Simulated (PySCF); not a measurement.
Isomers of C5H9FO, one GFN2-xTB conformer each. Single-point energies are computed at PBE0/pcSseg-1 (PySCF, gas phase, no added dispersion term), electronic only.

Question: Rank them by PBE0/pcSseg-1 energy, lowest first (kcal/mol).
A. `[CH3:1][C@@H:2]1[CH2:3][CH2:4][C@@H:5]([F:6])[O:7]1` with C1–C2–C3–C4 -100°, C2–C3–C4–C5 -32°, C3–C4–C5–F6 -84°, C4–C5–O7–C2 -24°
B. pivaloyl fluoride, `CC(C)(C)C(=O)F`

Answer: B (0.0), A (10.7).

As drawn, the lower has a C=O bond and a quaternary carbon, which the higher lacks. GFN2-xTB itself gives, in the same order: 5.7, 0.0. GFN2-xTB puts C[C@@H]1CC[C@@H](F)O1 lowest instead.

Question: Which frontier levels, dipoles and rotational constants go with these structures?

Answer: 
| SMILES | HOMO (eV, PBE0/pcSseg-1) | LUMO (eV) | dipole (D) | A, B, C (MHz) |
| --- | --- | --- | --- | --- |
| CC(C)(C)C(=O)F | -8.73 | -0.30 | 3.13 | 3313, 2384, 1992 |
| C[C@@H]1CC[C@@H](F)O1 | -8.12 | 1.32 | 2.65 | 5008, 2146, 1832 |

Run times: of two timed runs behind this (PBE0/pcSseg-1 NMR shielding; inputs of 16 atoms), the shorter needed 20 s of wall time and the longer 23 s, on one thread (processor not recorded).
